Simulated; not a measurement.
Total energies of C10H12CuF6O6 (relaxed from a model of cis-Cu(H2O)2(tfac)2, whose bonding it doesn't keep) from the program at PBE-D4/def2-TZVP, gas phase (1 Eh = 27.2114 eV = 2625.5 kJ/mol). The reference geometry is relaxed at PBE-D4/def2-SVP.

| state | geometry | energy (Eh) |
| --- | --- | --- |
| charge 0 doublet | reference | -3078.22840 |
| charge 1 triplet | reference | -3077.92972 |
| charge 1 triplet | relaxed at PBE-D4/def2-SVP | -3077.94421 |
| charge -1 singlet | reference | -3078.29957 |
| free Cu atom (doublet) | – | -1640.24447 |
| free O atom (triplet) | – | -75.00967 |
| free H atom (doublet) | – | -0.49962 |
| free C atom (triplet) | – | -37.79597 |
| free F atom (doublet) | – | -99.66912 |

Single mean-field runs in def2-TZVP are fitted with def2-universal-jkfit.

(1) Work out the vertical ionisation energy to the triplet.

(2) Work out the vertical electron affinity, to the singlet.

(3) Give the fundamental gap IE − EA, the Mulliken electronegativity (IE + EA)/2 and the hardness (IE − EA)/2.

(4) How much does the charge 1 triplet relax, and what is the adiabatic ionisation energy?

(5) What is the binding energy per atom against free atoms?

(1) E(charge 1 triplet) − E(charge 0 doublet) = -3077.92972 − (-3078.22840) = 0.29868 Eh = 8.13 eV. For comparison, −ε of the highest occupied level of the spin that leaves is 5.70 eV at this level, 2.43 eV less.

(2) E(charge 0 doublet) − E(charge -1 singlet) = -3078.22840 − (-3078.29957) = 0.07117 Eh = 1.94 eV. The basis lacks diffuse functions, which makes affinities too small.

(3) From the values in Eh: IE − EA = 0.29868 − 0.07117 = 0.22751 Eh = 6.19 eV; (IE + EA)/2 = 5.03 eV; (IE − EA)/2 = 3.10 eV.

(4) Relaxation: -3077.92972 − (-3077.94421) = 0.01449 Eh = 0.39 eV. Adiabatic ionisation energy: 0.28419 Eh = 7.73 eV, without zero-point energy. 

(5) Atoms: 1 × (-1640.24447) + 6 × (-75.00967) + 12 × (-0.49962) + 10 × (-37.79597) + 6 × (-99.66912) = -3072.27235 Eh. Binding: -3072.27235 − (-3078.22840) = 5.95605 Eh = 162.07 eV, or 4.63 eV for each of 35 atoms (no zero-point energy, no counterpoise term).

At PBE-D4/def2-TZVP the gap within one spin of the charge 1 triplet nearly closes, so an electron or hole may be smeared out by delocalisation error. At PBE-D4/def2-TZVP the highest occupied level of the charge -1 singlet lies above zero (up to 0.73 eV). By energy differences its removal costs 1.94 eV (vertical, to the charge 0 doublet, at PBE-D4/def2-TZVP), and other spins of that charge weren't run; self-interaction error and the lack of diffuse functions both raise the level. This restricted singlet of an open-shell metal (gap down to 0.24 eV) wasn't tested against broken symmetry.

Run times: 4 timed runs behind this (PBE-D4/def2-TZVP single point; inputs of 35 atoms) needed 7.5 to 17 s of wall time each, on one NVIDIA H100 GPU, with 2 threads of AMD EPYC 7R13. Launch command: `dft run in.yaml --threads 2 --pin off --events-out ev --progress --plain --max-ram 32768MiB --backend cuda --devices 0, --max-vram 18GiB`. The hosts and some GPUs were shared with other jobs. The program was a development build.
